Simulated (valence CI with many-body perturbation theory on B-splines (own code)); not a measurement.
Valence orbitals of No XXX

Calculated by configuration interaction combined with many-body perturbation theory (CI+MBPT): five valence electrons over a frozen Dirac-Fock core [Xe] 4f14, radial functions for each j: 7 s, 7 p, 8 d, 6 f, 4 g, 1 h, with the one-electron correlation potential Σ1, the two-electron term Σ2, the three-electron term Σ3, Breit, model QED; selected CI, second order for the rest, scaled by the run's own slope (own B-spline code, finite nucleus).

No measured spectrum was set against this ion. As an estimate, large intervals hold to a few tenths of a per cent, small ones and those within an open d or f shell to about a per cent. Among the levels kept, up to 270 cm⁻¹ of a level comes from second order outside the variational space, and about a tenth of that is noise between levels of different J, which matters for small intervals. Excitations out of the core, of the other parity, are not computed and may begin above about 103 eV (a cautious bound); beyond it only levels of the ground parity were kept, without lifetimes.

These are the spectroscopic orbitals of the CI (the correlating ones are not listed), shaped by the core and the other valence electrons. h is the expectation value of the core's Dirac-Fock operator, without the valence repulsion; Σ1 is computed up to l = 3 at one energy for each symmetry, that of its lowest orbital but kept below the first core excitation, so for empty shells it is not the orbital's own correlation shift; Breit and QED include the response of the core.

```
Orbital  h (hartree)  Σ1 (cm⁻¹)  Breit (cm⁻¹)  QED (cm⁻¹)  ⟨r⟩ (bohr)
  6s1/2      -29.722     -15020          4658        3754      0.9139
  7s1/2      -19.558      -5899          2476        1998       1.391
  8s1/2      -13.886      -3089          1445        1186       1.969
  6p1/2      -28.129     -14320          6983         505      0.9429
  7p1/2      -18.686      -5969          3813         280       1.433
  8p1/2      -13.355      -3196          2231         169       2.024
  6p3/2      -25.988     -10120          3027         615       1.028
  7p3/2      -17.528      -4605          1729         353       1.531
  8p3/2      -12.653      -2565          1243         218       2.140
  5d3/2      -38.387     -20185          5918        -749      0.6229
  6d3/2      -23.512      -9199          2635        -244       1.076
  7d3/2      -16.129      -4582          1465        -130       1.614
  5d5/2      -37.531     -18481          3417        -348      0.6399
  6d5/2      -23.112      -9078          1622       -83.0       1.096
  7d5/2      -15.904      -4561           940       -42.0       1.639
  5f5/2      -31.164     -34600          1040        -637      0.6849
  6f5/2      -20.126      -9978           622        -253       1.184
  5f7/2       -30.95     -29954         -50.9        -484      0.6919
  6f7/2      -20.015      -9462           109        -186       1.192
  5g7/2      -25.004                     -493        -303      0.7458
  5g9/2      -24.981                     -877        -270      0.7477
```

Among the shells of the start configuration 5d5, Σ1 is largest in size for 5d3/2, where it is 0.24 % of h.

Lowest root of each symmetry, sizes in configuration state functions:

```csv
J,Parity,Roots,Reference,Variational,Second order,Change by selected CI (cm⁻¹),Change by second order (cm⁻¹)
1/2,even,7,134,31986,716884,-6927,-24
3/2,even,10,241,30462,1294070,-6452,-80
5/2,even,13,308,30675,1948642,-6632,-120
7/2,even,10,320,29192,1932930,-6115,-204
9/2,even,7,295,28846,1926334,-6339,-226
11/2,even,4,236,28037,1693635,-6306,-102
13/2,even,2,171,29360,1111327,-6044,-47
1/2,odd,12,48,31992,686980,-13806,-106
3/2,odd,20,83,30932,1290857,-12275,-278
5/2,odd,26,100,29951,2010370,-14036,-397
7/2,odd,27,99,28984,2340543,-13770,-521
9/2,odd,24,80,28837,2127901,-13302,-663
11/2,odd,19,57,28712,1975801,-12931,-629
13/2,odd,15,34,28910,1710492,-13113,-568
15/2,odd,9,17,29678,1232317,-13460,-278
17/2,odd,4,6,30770,731840,-13055,-110
19/2,odd,2,2,25146,460227,-13095,-23
```

Timing: the calculation behind this took 16 min on one thread of Intel Xeon at 2.3 GHz. The host was shared with other jobs.
